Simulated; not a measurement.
Rg I, configuration [Rn] 5f14 6d10 7s1 (a chosen configuration; the ground configuration is not known). Method: scalar-relativistic Kohn-Sham, r2SCAN, spin-polarised, spherical densities, finite nucleus; open shells are filled with parallel spins first (spin-orbit coupling, left out, can overturn this in heavy ions); meta-GGA in the generalised Kohn-Sham scheme; Fermi nuclear charge, rms radius 6.05 fm (estimated from 0.836 A^(1/3) + 0.57 fm); computed with a radial shooting solver on a logarithmic mesh with Libxc functionals.

Local quantities along the radius. ELF = 1/(1 + alpha^2) is the electron localisation function; alpha = (tau - tau_W)/tau_unif compares the Pauli kinetic energy density with that of the uniform gas (summed over spins); 4 pi r^2 rho is in e/bohr. tau is taken from the large components.

r (bohr),ELF,alpha,4 pi r^2 rho
0.00115,1.000,0.02038,73.66
0.001349,0.999,0.02374,85.19
0.001571,0.999,0.02782,97.03
0.001843,0.999,0.03340,110.2
0.002146,0.998,0.04043,123.1
0.002518,0.997,0.05046,136.5
0.002932,0.996,0.06370,148.5
0.00344,0.993,0.08357,159.6
0.004005,0.988,0.1112,167.8
0.0047,0.977,0.1548,173.3
0.005471,0.954,0.2185,174.7
0.006421,0.906,0.3230,172.3
0.007475,0.815,0.4762,166.5
0.008772,0.663,0.7135,158.3
0.01021,0.498,1.004,150.8
0.01198,0.373,1.297,146.2
0.01395,0.333,1.414,148.2
0.01637,0.378,1.282,159.0
0.01906,0.491,1.018,177.2
0.02237,0.631,0.7646,201.0
0.02604,0.724,0.6171,221.2
0.03056,0.755,0.5694,232.0
0.03557,0.713,0.6338,227.5
0.04174,0.581,0.8485,209.8
0.0486,0.420,1.174,190.9
0.05703,0.347,1.372,183.2
0.06639,0.422,1.170,194.7
0.07791,0.589,0.8362,218.1
0.0907,0.688,0.6728,231.1
0.1064,0.664,0.7116,218.3
0.1239,0.505,0.9902,186.5
0.1454,0.344,1.382,159.2
0.1693,0.394,1.241,159.2
0.1986,0.596,0.8230,175.8
0.2313,0.702,0.6517,176.6
0.2714,0.651,0.7321,145.3
0.3159,0.440,1.127,102.9
0.3708,0.286,1.578,75.24
0.4316,0.425,1.163,71.78
0.5065,0.627,0.7712,74.41
0.5897,0.642,0.7459,67.91
0.692,0.545,0.9130,52.70
0.8056,0.450,1.105,38.63
0.9453,0.442,1.123,28.48
1.101,0.507,0.9864,22.11
1.291,0.557,0.8916,16.77
1.503,0.548,0.9080,12.33
1.764,0.501,0.9984,8.465
2.054,0.447,1.113,5.644
2.41,0.386,1.261,3.474
2.806,0.313,1.480,2.029
3.293,0.215,1.912,1.031
3.834,0.119,2.718,0.4763
4.499,0.047,4.507,0.1795
5.237,0.014,8.425,0.05948
6.146,0.003,19.23,0.01505
7.155,0.000,50.01,0.003256
8.396,0.000,166.0,0.0004990

On this mesh the ELF has minima near r = 0.014, 0.057, 0.15, 0.37, 0.95 bohr, which separate the shells, and maxima near 0.031 (0.76), 0.091 (0.69), 0.23 (0.70), 0.59 (0.64), 1.3 (0.56).

Timing: the calculation behind this took 0.35 s on one thread (processor not recorded).
